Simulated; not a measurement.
Breaking the O5–H6 bond in FGaH4O (SMILES O.[F][GaH2]) (multiplicity 1 held, fragments rigid). Energies count from the point at 0.974 Å.
Geometry at that point (charge 0, multiplicity 1):
```xyz
7

Ga     0.35456    -0.41926    -0.04570
H      0.62778    -1.19265     1.27827
H      1.26664    -0.18702    -1.29555
F     -1.41405    -0.28321    -0.43271
O      0.03842     1.62799     0.61154
H     -0.90847     1.59972     0.38588
H      0.44161     2.30195     0.05002
```

R- and RO- levels are restricted; in cc, def2 and unpolarised 6-31G sets they are followed outwards from rest. Unrestricted levels (U-) break spin symmetry where that is lower. Active spaces are followed from a long bond inwards. Curves can end on different states.

Frozen-core correlation. Filled d and f shells under p-block atoms count as core.

Run with an electronic-structure code (Gaussian basis) for Hartree–Fock, density functionals and correlated methods. Each number belongs to the level named beside it.

Energies in kcal/mol.

```csv
R (Å),U-PBE/cc-pVTZ,R-r2SCAN/cc-pVTZ,R-SCS-MP2/cc-pVTZ,"FIC-MRCISD+Q on CASSCF(4,3)/cc-pVTZ"
0.779,35.4,33.4,33.4,32.6
0.876,7.3,6.3,6.2,5.8
0.974,0.0,0.0,0.0,0.0
1.071,3.4,4.3,4.6,4.8
1.169,12.0,13.8,14.6,15.0
1.315,28.7,31.7,33.5,34.2
1.461,45.7,50.0,52.8,53.7
1.704,70.9,76.9,81.7,82.8
1.948,91.1,98.7,105.2,105.2
2.240,107.3,119.0,127.2,121.6
2.629,117.9,138.8,147.1,129.1
3.116,121.5,155.0,154.9,130.1
```

Doubts at one or more of the structures used: a spin-contaminated determinant (U-PBE/cc-pVTZ); a restricted determinant that unrestricted orbitals would lower (R-r2SCAN/cc-pVTZ, R-SCS-MP2/cc-pVTZ); active orbitals that take no part (FIC-MRCISD+Q on CASSCF(4,3)/cc-pVTZ).

The program is an electronic-structure code.
